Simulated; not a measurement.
`C[O][Sn]([F])([F])[O]C` + `C[N](C)[Hf]([Cl])([Cl])[CH2][Si](C)(C)C` → `C[O][Sn]([F])([CH2][Si](C)(C)C)[O]C` + `C[N](C)[Hf]([F])([Cl])[Cl]`  (redistribution)

Isolated molecules relaxed with PBE0-D4/def2-TZVP; ΔE leaves out vibrations. CCSD(T)/CBS is the MP2 limit (def2-TZVPP, def2-QZVPP) plus CCSD(T) − MP2 in def2-TZVPP, frozen cores. DFT in def2-TZVPP. HSE06 is defined as in plane-wave codes. Elements past krypton have def2 core potentials. For Hf, Sn outer-core shells are correlated without core-valence functions, which leaves a few kJ/mol of doubt a bond. One conformer a species, not always the lowest.

`C[O][Sn]([F])([F])[O]C`:

```xyz
13

C     1.667   -0.175    1.925
O     0.734    0.693    1.300
Sn    0.450    0.641   -0.605
F    -0.222    2.342   -1.105
F     2.124    0.365   -1.453
O    -0.746   -0.709   -1.285
C    -2.152   -0.515   -1.274
H     2.661   -0.112    1.472
H     1.333   -1.217    1.902
H     1.743    0.140    2.968
H    -2.446    0.419   -1.762
H    -2.591   -1.347   -1.827
H    -2.556   -0.525   -0.256
```

`C[N](C)[Hf]([Cl])([Cl])[CH2][Si](C)(C)C`:

Z-matrix (Å, degrees):
```
Hf
Cl 1 2.359
N 1 1.996 2 111.1
C 1 2.955 2 136.8 3 0.1
Cl 1 2.363 2 117.0 3 126.8
Si 1 3.501 2 87.5 3 -94.6
C 1 3.118 2 90.1 3 -0.5
C 1 2.191 2 109.2 3 -112.7
H 4 1.096 1 74.3 2 177.6
H 4 1.098 1 123.3 2 -81.5
H 4 1.098 1 125.8 2 77.7
C 6 1.877 1 140.4 2 -171.9
C 6 1.873 1 101.0 2 -32.3
C 6 1.879 1 83.9 2 76.4
H 7 1.092 1 81.2 2 0.2
H 7 1.098 1 123.8 2 105.9
H 7 1.098 1 122.2 2 -105.4
H 8 1.100 1 108.4 2 -83.1
H 8 1.100 1 106.2 2 162.7
H 12 1.094 6 111.1 1 -43.5
H 12 1.094 6 111.2 1 -163.6
H 12 1.093 6 111.0 1 76.3
H 13 1.093 6 111.0 1 -94.2
H 13 1.093 6 111.5 1 26.3
H 13 1.094 6 110.7 1 146.3
H 14 1.094 6 110.7 1 -164.4
H 14 1.094 6 111.7 1 -44.8
H 14 1.094 6 111.2 1 75.9
```

`C[O][Sn]([F])([CH2][Si](C)(C)C)[O]C`:

Z-matrix (Å, degrees):
```
C
O 1 1.410
H 1 1.096 2 112.5
H 1 1.094 2 108.0 3 119.2
H 1 1.097 2 111.8 3 -122.2
Sn 2 1.950 1 121.8 3 46.8
O 6 1.950 2 110.4 1 65.4
C 6 2.100 2 112.0 1 -168.6
F 6 1.928 2 103.2 1 -43.9
C 7 1.410 6 121.8 2 -68.2
Si 8 1.892 6 113.7 2 -65.1
H 8 1.093 6 106.0 2 57.4
H 8 1.093 6 106.2 2 172.2
H 10 1.097 7 111.7 6 76.4
H 10 1.096 7 112.5 6 -45.8
H 10 1.094 7 108.0 6 -165.0
C 11 1.869 8 108.6 6 59.6
C 11 1.873 8 107.8 6 179.1
C 11 1.869 8 108.6 6 -61.3
H 17 1.093 11 111.0 8 62.5
H 17 1.093 11 110.6 8 -178.0
H 17 1.094 11 112.0 8 -57.4
H 18 1.094 11 110.6 8 179.9
H 18 1.093 11 111.3 8 60.2
H 18 1.093 11 111.3 8 -60.3
H 19 1.093 11 111.0 8 -63.1
H 19 1.093 11 111.8 8 56.8
H 19 1.093 11 110.6 8 177.4
```

`C[N](C)[Hf]([F])([Cl])[Cl]`:

```xyz
13

C     0.945   -0.827    0.711
N     0.144    0.013   -0.156
C     0.797    0.354   -1.397
Hf   -1.654    0.512    0.530
F    -2.448    1.595   -0.809
Cl   -2.849   -1.486    0.902
Cl   -1.339    1.670    2.559
H     1.187   -1.782    0.229
H     1.881   -0.330    0.993
H     0.411   -1.061    1.640
H     1.732    0.899   -1.215
H     1.041   -0.546   -1.976
H     0.152    0.986   -2.011
```

```tsv
level	ΔE (kJ/mol)	difference from CCSD(T)/CBS
r2SCAN-D4	-180.2	-3.9
r2SCANh-D4	-181.2	-4.9
HSE06-D4	-181.8	-5.5
BHLYP-D4	-185.7	-9.4
ωB97X-V	-183.9	-7.6
B2PLYP	-185.1	-8.8
revPBE	-182.7	-6.4
r2SCAN	-181.8	-5.5
r2SCAN0	-184.4	-8.1
BHLYP	-189.9	-13.6
CAM-B3LYP	-192.6	-16.3
LC-ωPBE	-189.8	-13.5
MP2/def2-SVP	-181.5	-5.2
MP2/def2-TZVPP	-179.9	-3.6
SCS-MP2/def2-QZVPP	-176.2	0.1
CCSD/CBS(def2)	-178.8	-2.5
CCSD(T)/CBS	-176.3	0
```

Largest T1 diagnostic among the species: 0.015.

At CCSD(T), def2-SVP lies −9.4 kJ/mol from the extrapolated value and def2-TZVPP −2.4 kJ/mol. Leaving LDA and LC-ωPBE aside and taking each functional with its dispersion term where it has one, the values, not all of them listed here, spread over 15.8 kJ/mol, from CAM-B3LYP-D4 to B97M-V. LDA lies −5.9 kJ/mol from PBE without D4. The D4 term adds +4.6 kJ/mol with B3LYP and +3.3 kJ/mol with PBE0; it sums over pairs of atoms, weighted by their polarisabilities, and B3LYP, whose exchange is more repulsive, gets the larger term.

B3LYP here is the variant with VWN-RPA as its local correlation; programs differ in this.

CCSD(T)/CBS has its own doubt, a few kJ/mol and more with outer-core shells, so smaller differences from it don't rank the levels.

Wall times of runs on species here (13 to 28 atoms): BHLYP-D4/def2-TZVPP single point (4 runs), 2.2 to 4.2 s each on one NVIDIA H100 GPU, with 2 to 11 threads; LC-wPBE/def2-TZVPP single point (4 runs), 2.6 to 4.9 s each on one NVIDIA H100 GPU, with 2 to 11 threads; r2SCAN-D4/def2-TZVPP single point (4 runs), 3.1 to 5.5 s each on one NVIDIA H100 GPU, with 2 to 11 threads; B97M-V/def2-TZVPP single point (4 runs), 3.5 to 7.5 s each on one NVIDIA H100 GPU, with 2 to 11 threads; CCSD(T)/def2-SVP single point (4 runs), 2.1 to 7 s each on one NVIDIA H100 GPU, with 2 to 11 threads; PBE0-D4/def2-TZVP vibrational analysis (2 runs), 1.8 min each on one NVIDIA H100 GPU, with 2 threads. The processor was AMD EPYC 7R13. The hosts and some GPUs were shared, so the times are rough. The program was a development build.
